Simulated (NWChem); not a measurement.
Molecule: BNH4OCl2; SMILES of its parts N.OB(Cl)Cl

```xyz
9

B     -0.3115     0.0002     0.1645
Cl     0.7920     1.4882    -0.0203
Cl     0.6711    -1.5784     0.0774
O     -1.2644     0.0698     1.1806
H     -0.8576     0.0714     2.0513
N     -1.2002    -0.0069    -1.1876
H     -1.8252    -0.8163    -1.1785
H     -0.5976    -0.0579    -2.0101
H     -1.7565     0.8501    -1.2321
```
Atoms are numbered in this order, from 1.

Geometry: optimised at PBE0/def2-SVP.

Give the principal values of the shielding tensors (ppm) of B1, Cl2, Cl3, O4, N6 from B3LYP/6-31G* (spherical d), GIAO (NWChem), with their diamagnetic and paramagnetic parts as GIAO splits them.


```json
[
 {"atom": "B1", "σ11": "87.5", "σ22": "110.3", "σ33": "118.0", "isotropic": "105.3", "diamagnetic": "195.3", "paramagnetic": "-90.0"},
 {"atom": "Cl2", "σ11": "755.3", "σ22": "814.9", "σ33": "1039.0", "isotropic": "869.7", "diamagnetic": "1147.9", "paramagnetic": "-278.2"},
 {"atom": "Cl3", "σ11": "755.6", "σ22": "814.8", "σ33": "1039.0", "isotropic": "869.8", "diamagnetic": "1147.9", "paramagnetic": "-278.1"},
 {"atom": "O4", "σ11": "242.6", "σ22": "257.4", "σ33": "261.1", "isotropic": "253.7", "diamagnetic": "393.0", "paramagnetic": "-139.3"},
 {"atom": "N6", "σ11": "185.7", "σ22": "191.2", "σ33": "222.7", "isotropic": "199.9", "diamagnetic": "322.9", "paramagnetic": "-123.0"}
]
```
